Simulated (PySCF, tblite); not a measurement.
Isomers of C4H5F2O3 (doublet state), one GFN2-xTB conformer each. Single-point energies are computed at B3LYP/pcH-1 (PySCF, gas phase, no added dispersion term), electronic only. GFN2-xTB treats the open shell by occupation alone, and not every SCF solution was tested for stability.

```json
{"SMILES": "FC(F)O[C]1OCCO1", "GFN2-xTB relative energy (kcal/mol)": "0.0"}
{"SMILES": "FC(F)O[C@@H]1O[CH]CO1", "GFN2-xTB relative energy (kcal/mol)": "0.8"}
```

Conformers: `[F:1][CH:2]([F:3])[O:4][C:5]1[O:6][CH2:7][CH2:8][O:9]1` (doublet state) with F1–C2–O4–C5 100°, C2–O4–C5–O6 -170°, O4–C5–O6–C7 118°, C5–O6–C7–C8 20°, O6–C7–C8–O9 -17°, C7–C8–O9–C5 9°; `[F:1][CH:2]([F:3])[O:4][C@@H:5]1[O:6][CH:7][CH2:8][O:9]1` (doublet state) with F1–C2–O4–C5 -69°, C2–O4–C5–O6 -64°, O4–C5–O6–C7 -92°, C5–O6–C7–C8 -11°, O6–C7–C8–O9 -6°, C7–C8–O9–C5 21°.

Question: What does B3LYP/pcH-1 give for the same structures?

Answer: 
```json
{"SMILES": "FC(F)O[C@@H]1O[CH]CO1", "B3LYP/pcH-1 E (Eh)": "-580.74545", "B3LYP/pcH-1 (kcal/mol)": "0.0", "GFN2-xTB (kcal/mol)": "0.8", "point group": "C1"}
{"SMILES": "FC(F)O[C]1OCCO1", "B3LYP/pcH-1 E (Eh)": "-580.73929", "B3LYP/pcH-1 (kcal/mol)": "3.9", "GFN2-xTB (kcal/mol)": "0.0", "point group": "C1"}
```

GFN2-xTB puts FC(F)O[C]1OCCO1 lowest instead. Neighbours under 5.0 kcal/mol apart (FC(F)O[C@@H]1O[CH]CO1 and FC(F)O[C]1OCCO1) can change places with a better method, another conformer or zero-point energy.

Question: What happens when harmonic zero-point energies from GFN2-xTB frequencies are added?

Answer: 
| SMILES | ZPE (kcal/mol) | electronic (kcal/mol) | with ZPE (kcal/mol) |
| --- | --- | --- | --- |
| FC(F)O[C@@H]1O[CH]CO1 | 57.7 | 0.0 | 0.0 |
| FC(F)O[C]1OCCO1 | 58.2 | 3.9 | 4.4 |

The zero-point energies span 0.5 kcal/mol. The order is unchanged.

Wall times with 14 atoms in the input: PySCF (2 runs), 79 s to 2.1 min each. They ran on one thread of AMD EPYC or Arm Neoverse V2. Each time covers all that its run computed. The hosts were shared with other jobs, which can slow a run.
